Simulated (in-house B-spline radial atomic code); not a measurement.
Ionisation energies along the 10-electron series, configuration [He] 2s2 2p6, as differences of self-consistent energies. NIST's values go from ground level to ground level; the uncertainty of those that are theory runs from under 0.1 % in few-electron ions to several per cent in heavy many-electron ones. Computed with an all-electron radial atomic-structure program (B-spline basis): non-relativistic Hartree-Fock, average of the configuration, point nuclei.

This level leaves out relativity, spin-orbit splitting included, which matters for heavy ions.

```tsv
ion	configuration after	ionisation energy (eV)	IE/(q+1)² (eV)	-ε less Coulomb ΔSCF (eV)	tabulated value (eV)	tabulated kind	computed minus tabulated (eV)
Ra78+	[He] 2s2 2p5	22540.2	3.6116	3.0089	22900	tabulated theory	-360
Ac79+	[He] 2s2 2p5	23097.7	3.609	3.0088	23480	tabulated theory	-382
Th80+	[He] 2s2 2p5	?	?	?	?	tabulated theory	?
Pa81+	[He] 2s2 2p5	24233.1	3.604	3.0087	24660	tabulated theory	-427
U82+	[He] 2s2 2p5	24811.1	3.6015	3.0086	25260	tabulated theory	-449
Np83+	[He] 2s2 2p5	25395.8	3.5992	3.0086	25870	tabulated theory	-474
Pu84+	[He] 2s2 2p5	25987.3	3.5969	3.0085	26480	tabulated theory	-493
Am85+	[He] 2s2 2p5	26585.7	3.5946	3.0085	27110	tabulated theory	-524
Cm86+	[He] 2s2 2p5	27190.8	3.5924	3.0084	27740	tabulated theory	-549
Bk87+	[He] 2s2 2p5	27802.7	3.5902	3.0083	28380	tabulated theory	-577
Cf88+	[He] 2s2 2p5	28421.5	3.5881	3.0083	29000	tabulated theory	-579
Es89+	[He] 2s2 2p5	?	?	?	?	tabulated theory	?
Fm90+	[He] 2s2 2p5	29679.4	3.584	3.0082	30300	tabulated theory	-621
Md91+	[He] 2s2 2p5	30318.5	3.5821	3.0081	31000	tabulated theory	-681
No92+	[He] 2s2 2p5	30964.5	3.5801	3.0081	31700	tabulated theory	-736
Lr93+	[He] 2s2 2p5	?	?	?	?	tabulated theory	?
Rf94+	[He] 2s2 2p5	32276.8	3.5764	3.008	33100	tabulated theory	-823
Db95+	[He] 2s2 2p5	32943.1	3.5746	3.008	33800	tabulated theory	-857
Sg96+	[He] 2s2 2p5	33616.3	3.5728	3.0079	34500	tabulated theory	-884
```

Question: Fill in the row of Th80+.

Answer: ionisation energy (eV): 23662.0; IE/(q+1)² (eV): 3.6065; -ε less Coulomb ΔSCF (eV): 3.0087; tabulated value (eV): 24060; computed minus tabulated (eV): -398.

Question: Fill in the row of Es89+.

Answer: ionisation energy (eV): 29047.0; IE/(q+1)² (eV): 3.5861; -ε less Coulomb ΔSCF (eV): 3.0082; tabulated value (eV): 29700; computed minus tabulated (eV): -653.

Question: Fill in the row of Lr93+.

Answer: ionisation energy (eV): 31617.2; IE/(q+1)² (eV): 3.5782; -ε less Coulomb ΔSCF (eV): 3.008; tabulated value (eV): 32400; computed minus tabulated (eV): -783.

Timing: 38 timed runs behind this needed 0.02 to 0.04 s of wall time each (median 0.03 s), on one thread (processor not recorded).
